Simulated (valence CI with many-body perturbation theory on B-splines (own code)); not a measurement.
# Valence orbitals of Fr47+

Computed by relativistic CI+MBPT: four valence electrons over a frozen Dirac-Fock core [Kr], a basis of 9 s, 9 p, 10 d, 8 f, 5 g, 3 h, 1 i functions for each j, with the one-electron correlation potential Σ1, the two-electron term Σ2, the three-electron term Σ3, Breit, model QED; selected CI, second order for the rest (own B-spline code, finite nucleus).

No measured spectrum was set against this ion. As an estimate, large intervals hold to a few tenths of a per cent, small ones and those within an open d or f shell to about a per cent. The list stops below the first excitations out of the core. Only levels of the ground parity were solved; by the run's estimate the other parity begins above the list, which can be wrong where configurations are misplaced.

These are the spectroscopic orbitals of the CI (the correlating ones are not listed), shaped by the core and the other valence electrons. h is the expectation value of the core's Dirac-Fock operator, without the valence repulsion; Σ1 is computed up to l = 3 at one energy for each symmetry, that of its lowest orbital but kept below the first core excitation, so for empty shells it is not the orbital's own correlation shift; Breit and QED include the response of the core.

| Orbital | h (hartree) | Σ1 (cm⁻¹) | Breit (cm⁻¹) | QED (cm⁻¹) | ⟨r⟩ (bohr) |
| --- | --- | --- | --- | --- | --- |
| 5s1/2 | -70.969 | -12404 | 10519 | 7997 | 0.5594 |
| 6s1/2 | -46.465 | -4993 | 5569 | 4306 | 0.8527 |
| 7s1/2 | -32.816 | -2619 | 3241 | 2559 | 1.210 |
| 5p1/2 | -68.495 | -12756 | 16164 | 642 | 0.5621 |
| 6p1/2 | -45.119 | -5276 | 8755 | 358 | 0.8606 |
| 7p1/2 | -32.004 | -2806 | 5138 | 217 | 1.223 |
| 5p3/2 | -64.912 | -10715 | 8753 | 1186 | 0.5955 |
| 6p3/2 | -43.198 | -4632 | 4842 | 663 | 0.9003 |
| 7p3/2 | -30.852 | -2511 | 3248 | 403 | 1.270 |
| 4d3/2 | -101.95 | -24695 | 16971 | -1379 | 0.3313 |
| 5d3/2 | -61.113 | -12122 | 7545 | -501 | 0.5901 |
| 6d3/2 | -41.127 | -5565 | 4099 | -262 | 0.9081 |
| 4d5/2 | -100.25 | -23499 | 10519 | -497 | 0.3382 |
| 5d5/2 | -60.35 | -11829 | 4761 | -124 | 0.5984 |
| 6d5/2 | -40.709 | -5403 | 2606 | -58.3 | 0.9182 |
| 4f5/2 | -91.038 | -48991 | 5551 | -1290 | 0.3077 |
| 5f5/2 | -56.38 | -11838 | 2568 | -484 | 0.5813 |
| 4f7/2 | -90.548 | -41922 | 1553 | -932 | 0.3106 |
| 5f7/2 | -56.149 | -11310 | 853 | -325 | 0.5844 |
| 5g7/2 | -53.209 |  | -87.9 | -234 | 0.5400 |
| 5g9/2 | -53.125 |  | -538 | -167 | 0.5415 |

Among the shells of the start configuration 4d4, Σ1 is largest in size for 4d3/2, where it is 0.11 % of h.

Lowest root of each symmetry, sizes in configuration state functions:

```
J  Parity  Roots  Reference  Variational  Second order  Change by selected CI (cm⁻¹)  Change by second order (cm⁻¹)
0    even      5         26         8991         32221                         -6322                             -2
1    even      4         44        17545        107879                         -5238                             -9
2    even      8         78        25709        164607                         -6546                            -17
3    even      6         77        24372        204500                         -6759                            -27
4    even      7         85        25024        216497                         -6515                            -29
5    even      2         63        22103        155036                         -6166                            -18
6    even      2         54        18951        131761                         -6611                            -13
```

The calculation behind this took 2.2 min (wall time) on one thread of Arm Neoverse V1. The host was shared with other jobs.
